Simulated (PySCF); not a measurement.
These are M06-2X/def2-TZVP // B3LYP-D3(BJ)/def2-SVP run with PySCF values and carry that method's errors. Gas-phase values, no solvent. 

Reference species: [B(CH3)3(CO)] (neutral, multiplicity 1).

| Property | Value |
|---|---|
| HOMO–LUMO gap | 9.10 eV |
| S1 oscillator strength | 0.000 |
| HOMO | -9.46 eV |
| dipole moment | 1.22 D |

Changed species: [B(CH3)3(NCH)] (adduct with NCH; the reference has adduct with CO).

### Question
Give the shifts of the HOMO–LUMO gap, S1 oscillator strength, HOMO and dipole moment.

### Answer
the HOMO–LUMO gap falls by 0.57 eV, to 8.53 eV; the S1 oscillator strength stays essentially unchanged; the HOMO rises by 0.86 eV, to -8.60 eV; the dipole moment rises by 4.54 D, to 5.76 D.
